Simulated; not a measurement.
Consider the substitution at a C–B bond: `CB(C)C[SiH3]` + `B[SiH2]O` → `B[SiH2]OC[SiH3]` + `CBC`.

Gas-phase electronic energies from the program, PBE0-D4/def2-TZVP geometries. CCSD(T)/CBS adds triple-zeta CCSD(T) − MP2 to the extrapolated MP2 energy (def2 sets, frozen cores). DFT in def2-TZVPP. Each species was taken in one conformer, which may not be the lowest.

| species | ωB97X-V energy (Eh) |
| --- | --- |
| `CB(C)C[SiH3]` | -435.27991 |
| `B[SiH2]O` | -392.54321 |
| `B[SiH2]OC[SiH3]` | -722.49470 |
| `CBC` | -105.28063 |

Task: Work out ΔE.

Result: ΔE = (-722.49470) + (-105.28063) − (-435.27991) − (-392.54321) = 0.04779 Eh = +125.5 kJ/mol. CCSD(T)/CBS gives +134.6 kJ/mol.

Largest T1 diagnostic among the species: 0.012.

From PBE to PBE0 (25 % exact exchange), in def2-TZVPP and without D4, ΔE moves by +3.4 kJ/mol. The D4 term adds +4.5 kJ/mol with B3LYP and +2.5 kJ/mol with PBE0; it sums over pairs of atoms, weighted by their polarisabilities, and B3LYP, whose exchange is more repulsive, gets the larger term. In def2-TZVPP, CCSD(T) changes the Hartree–Fock value by +19.5 kJ/mol (the triples alone add +1.9 kJ/mol) and MP2 changes it by +28.3 kJ/mol.

B3LYP here is the variant with VWN-RPA as its local correlation; programs differ in this.

Wall times of runs on species here (8 to 16 atoms): PBE0-D4/def2-TZVPP single point (4 runs), 2 to 4.3 s each; CCSD(T)/def2-TZVPP single point (4 runs), 22 s to 19 min each. They ran on 2 to 4 threads of Arm Neoverse V1 or Arm Neoverse V2 (where recorded). Some hosts were shared with other jobs. The program was a development build.
